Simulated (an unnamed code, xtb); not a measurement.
One start, two levels: trigermane (intended: SMILES [GeH3][GeH2][GeH3]), torsions set: Ge1-Ge2-Ge3-H9 = 60 deg, H4-Ge1-Ge2-Ge3 = 120 deg.

```xyz
11

Ge    -1.2912     0.9610    -1.2439
Ge     0.3022    -0.6748    -0.5667
Ge     1.0952    -0.4585     1.6642
H     -0.8736     1.7993    -2.4169
H     -2.6108     0.3593    -1.6411
H     -1.6273     1.9481    -0.1613
H      1.4581    -0.6914    -1.5410
H     -0.2978    -2.0495    -0.7616
H     -0.0093    -0.5580     2.6734
H      1.7560     0.8648     1.9348
H      2.0984    -1.5005     2.0601
```
Charge 0, spin multiplicity 1.

With GFN2-xTB in xtb the first stationary point (first-order saddle, 34i cm⁻¹; Cs, probably held by the symmetry of the start) lies 0.06 kcal/mol below the start; after following the imaginary mode down by a further 0.11 kcal/mol, the intended bonds are there; point group C1.

Problem. What does PBE0/def2-TZVP, restricted as run in the unnamed code give from the same start?

Solution. The same connectivity: the first stationary point (first-order saddle, 72i cm⁻¹; Cs, probably held by the symmetry of the start) lies 4.10 kcal/mol below the start; after following the imaginary mode down by a further 0.61 kcal/mol, the intended bonds are there; point group C2v.
Distances (Å): Ge1–Ge2 2.425, Ge1–H4 1.538, Ge1–H5 1.538, Ge1–H6 1.538, Ge2–Ge3 2.425, Ge2–H7 1.541, Ge2–H8 1.541, Ge3–H9 1.538, Ge3–H10 1.538, Ge3–H11 1.538; angles (°): Ge2–Ge1–H4 110.1, Ge2–Ge1–H5 110.8, Ge2–Ge1–H6 110.1, H4–Ge1–H5 108.7, H4–Ge1–H6 108.5, H5–Ge1–H6 108.7, Ge1–Ge2–Ge3 111.6, Ge1–Ge2–H7 109.4, Ge1–Ge2–H8 109.4, Ge3–Ge2–H7 109.4, Ge3–Ge2–H8 109.4, H7–Ge2–H8 107.6, Ge2–Ge3–H9 110.1, Ge2–Ge3–H10 110.1 (the first ones only).  Bonds are judged by distance (1.2 times the sum of covalent radii, 1.32 for bridging hydrogen, 1.5 where pieces are held stiffly; atoms across a flat four-ring of two O, N, S or halogen bridges, and doubly bridged s-block atoms, are not joined).
